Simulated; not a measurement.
Consider the formal exchange of groups at a C–C bond: `OCCCCl` + `N[SiH3]` → `N[SiH2]CCl` + `CCO`.

Calculated with an electronic-structure code (gas phase, PBE0-D4/def2-TZVP geometries, no zero-point term in ΔE). CCSD(T)/CBS is the MP2 limit (def2-TZVPP, def2-QZVPP) plus CCSD(T) − MP2 in def2-TZVPP, frozen cores. This one scheme is used for every species. Functionals use def2-TZVPP. Each species was taken in one conformer, which may not be the lowest.

```tsv
level	ΔE (kJ/mol)	difference from CCSD(T)/CBS
PBE-D4	-36.2	-3.4
r2SCAN-D4	-36.1	-3.3
PBE0-D4	-34.5	-1.7
ωB97M-V	-34.4	-1.6
B2PLYP	-33.6	-0.8
PBE	-35.8	-3.0
r2SCAN	-36.2	-3.4
PBE0	-34.2	-1.4
HF/def2-TZVPP	-28.5	4.3
MP2/def2-TZVPP	-31.4	1.4
CCSD/def2-TZVPP	-30.4	2.4
CCSD(T)/def2-TZVPP	-30.7	2.1
HF/def2-QZVPP	-28.7	4.1
HF/CBS(def2)	-28.7	4.1
MP2/CBS(def2)	-33.5	-0.7
CCSD/CBS(def2)	-32.5	0.3
CCSD(T)/CBS	-32.8	0
```

Largest T1 diagnostic among the species: 0.010.

CCSD(T)/CBS has its own doubt, a few kJ/mol and more with outer-core shells, so smaller differences from it don't rank the levels.

Wall times of runs on species here (7 to 12 atoms): PBE-D4/def2-TZVPP single point (4 runs), 0.65 to 2.6 s each; PBE0-D4/def2-TZVP vibrational analysis (3 runs), 15 to 98 s each. They ran on 2 to 4 threads of various Arm Neoverse and Intel Xeon processors (where recorded). Some hosts were shared with other jobs. The program was a development build.
